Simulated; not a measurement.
Trial structure: LiO3, start arrangement: linear chain, atoms in the order Li-O-O-O.

```xyz
4

Li     0.0000     0.0000    -2.3153
O      0.0000     0.0000    -0.7718
O      0.0000     0.0000     0.7718
O      0.0000     0.0000     2.3153
```
Charge 0, spin multiplicity 2.

Question: Where does a relaxation with B3LYP (VWN5)-D3(BJ)/def2-TZVP, unrestricted as run take it?

Answer: After 15 energy evaluations the energy has fallen by 290.3 kJ/mol and it ends as a complex of LiO + O2 (closest contact O2···O3 3.3 Å). Against the start: No longer counted as bonds: O2–O3 (1.54 → 3.29 Å). The end point (C∞v): not converged to a minimum (a soft mode at 16i cm⁻¹ is left).

Final geometry:
```xyz
4

Li     0.0000     0.0000    -3.2072
O      0.0000     0.0000    -1.5231
O     -0.0001    -0.0001     1.7620
O      0.0001     0.0001     2.9682
```

Another start of this set ends 130.4 kJ/mol lower at this level (planar, 5 bonds (1 Li with 3 neighbours, 2 O with 2 neighbours, 1 O with 3 neighbours); C2v). <S²> is 1.76 against 0.75 for a pure state, so the energy is that of a mixture of spin states. The multiplicity was held at 2; other spin states were not compared, and one may lie lower. Which piece holds the spin is not read from the run. Distances between the pieces and their soft modes are only loosely converged. Bonds are judged by distance (1.2 times the sum of covalent radii, 1.32 for bridging hydrogen, 1.5 where pieces are held stiffly).
